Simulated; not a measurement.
Results of a calculation; reference values are marked as such.
All-electron atom: neutral roentgenium in [Rn] 5f14 6d10 7s1 (a chosen configuration; the ground configuration is not known). Level of theory: Dirac Kohn-Sham, LDA (Slater exchange, Perdew-Wang correlation), spin-unpolarised, spherical densities, finite nucleus; Fermi nuclear charge, rms radius 6.05 fm (estimated from 0.836 A^(1/3) + 0.57 fm) (a radial shooting solver on a logarithmic mesh with Libxc functionals).

X-ray form factor f0, the Fourier transform of the density (f0(0) = 111):

sin(theta)/lambda (1/angstrom)  f0 (electrons)
0.05                                   109.595
0.1                                    105.856
0.15                                   100.803
0.2                                     95.331
0.25                                    89.961
0.3                                     84.908
0.4                                     75.931
0.5                                     68.333
0.6                                     61.882
0.8                                     51.688
1                                       44.222
1.25                                    37.478
1.5                                     32.429
2                                       24.636

The calculation behind this needed 0.27 s of wall time on one thread (processor not recorded).
